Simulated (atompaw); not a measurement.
**osmium (Os): PAW (atompaw) pseudisation with LDA (PW92), non-relativistic reference atom.**

atompaw 4.2.0.5 input, output lines left out:

```
Os 76
LDA-PW loggrid 2001 logderivrange -7 5 301
6 6 5 4 0 0
6 1 0
5 2 6
0 0 0
c
c
c
c
v
v
c
c
c
v
v
c
c
v
v
3
2.35 1.85 1.90 1.65
n
n
y
0.2
n
y
-0.55
n
custom rrkj vanderbiltortho besselshape
4 0 ultrasoft
1.20
1.75
2.00
2.35
1.90
1.90
1.00
1.00
```

All-electron outer shells of the reference configuration (LDA (PW92), non-relativistic, ld1.x):

| shell | level (eV) | outermost node (bohr) | outermost maximum (bohr) |
| --- | --- | --- | --- |
| 4p | -438.64 | 0.24 | 0.44 |
| 4d | -276.90 | 0.21 | 0.44 |
| 5s | -74.51 | 0.56 | 1.01 |
| 4f | -63.16 | – | 0.40 |
| 5p | -47.82 | 0.57 | 1.07 |
| 5d | -8.07 | 0.60 | 1.34 |
| 6s | -5.21 | 1.33 | 2.77 |
| 6p | -1.58 | 1.49 | 3.65 |

**Question.** Estimate the cutoffs (Ry, on a coarse ladder) from which the occupation-weighted sum of valence levels, in a spherical-Bessel basis at the reference potential, stays within 10 and 1 mRy of its value at 400 Ry.

**Answer.** 230 Ry and over 300 Ry.

**Question.** What does a ghost test show?

**Answer.** No extra level below or beside the all-electron valence levels (s, p, d, f tested). The logarithmic derivative shows an extra or strongly shifted pseudo pole above the reference energy (p near 1.03 Ry).

**Question.** Is the overlap operator S = 1 + Σ q|β⟩⟨β| positive definite (Bessel basis up to 400 Ry)?

**Answer.** Barely: its lowest eigenvalue is 0.023 (s channel).

**Question.** Which valence shell sets the plane-wave cutoff?

**Answer.** 4f: its level needs 200 Ry to come within 1 mRy, against 50 Ry for 5s.

The atompaw run behind this needed 1.7 s of wall time on one thread (processor not recorded).
